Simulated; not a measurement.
Cu(CO)(CN) (CuC₂NO). The state is a triplet with charge 0. Geometry PBE0-D4/def2-SVP, that of the neutral singlet.

```xyz
5

Cu   -0.0096   -0.0222   -0.0039
C     0.2229   -1.8305    0.2505
O     0.3774   -2.9347    0.4131
C    -0.2273    1.8207   -0.2531
N    -0.3633    2.9667   -0.4066
```

At PBE0-D4/def2-TZVP a singlet of charge 0 lies 3.84 eV below the triplet at the same geometry.

Task: Estimate the α-spin orbital energies around the gap (eV) with PBE-D4/def2-TZVP, r2SCAN-D4/def2-TZVP, PBE0-D4/def2-TZVP.

Result: 
```tsv
orbital	PBE-D4/def2-TZVP	r2SCAN-D4/def2-TZVP	PBE0-D4/def2-TZVP
HOMO−5	-9.57	-10.37	-13.17
HOMO−4	-9.57	-10.35	-12.79
HOMO−3	-9.10	-9.38	-10.19
HOMO−2	-8.83	-9.01	-9.86
HOMO−1	-8.82	-8.98	-9.81
HOMO	-3.51	-3.89	-4.81
LUMO	-3.31	-3.28	-2.56
LUMO+1	-1.31	-1.19	-0.48
LUMO+2	-1.22	-0.95	-0.38
LUMO+3	-0.91	-0.72	0.03
LUMO+4	0.70	1.37	1.25
LUMO+5	2.17	2.44	3.23
β HOMO	-8.58	-8.79	-9.72
β LUMO	-8.13	-8.00	-6.81
```

Timing: 3 timed runs behind this (inputs of 5 atoms) needed 8.5 to 34 s of wall time each, on 4 threads of AMD EPYC 7B13. The hosts were shared, so the times are rough. The program was a development build.
